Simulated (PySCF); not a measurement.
## The third ionisation energy along group 16

Calculated with PySCF 2.14 from differences of total energies of unrestricted determinants, without spin-orbit coupling. Values in eV. The last column holds reference values (NIST; (s) semi-empirical, (t) theoretical, else measured). Unmarked ones compare directly (S terms, centres of terms, or small fine structure); those marked * lie between the lowest fine-structure levels and include a spin-orbit shift.

```csv
element,configurations,UHF,LDA,PBE,PBE0,r2SCAN,SCS-MP2 (valence),reference
"O (aug-cc-pCVTZ-DK with one added diffuse shell each of s, p, d, f type, spin-free X2C)",[He] 2s2 2p2 → [He] 2s2 2p1,54.579,55.391,55.243,55.278,55.580,54.823,54.936 (s) *
"S (aug-cc-pCVTZ-DK with one added diffuse shell each of s, p, d, f type, spin-free X2C)",[Ne] 3s2 3p2 → [Ne] 3s2 3p1,34.150,34.869,34.825,34.868,35.022,34.539,34.86 ± 0.04 (s) *
"Te (aug-cc-pwCVTZ-DK3 with one added diffuse shell each of s, p, d, f type, spin-free X2C)",[Kr] 4d10 5s2 5p2 → [Kr] 4d10 5s2 5p1,26.957,27.719,27.485,27.555,27.680,27.238,27.84 ± 0.04 *
"Po (aug-cc-pwCVTZ-DK3 with one added diffuse shell each of s, d, f type, spin-free X2C)",[Xe] 4f14 5d10 6s2 6p2 → [Xe] 4f14 5d10 6s2 6p1,25.628,26.401,26.137,26.206,26.295,25.864,27.3 ± 0.7 (s) *
```

For Po a determinant mixes LS terms or the coupling is close to jj, so these rows are model values.

"Valence" correlates the outer s and p shells and, in groups 3 to 12 and the f block, the outer d or f shell, open or full, or the next shell where the ion has no valence electron left; the wider scheme adds the next inner shell.
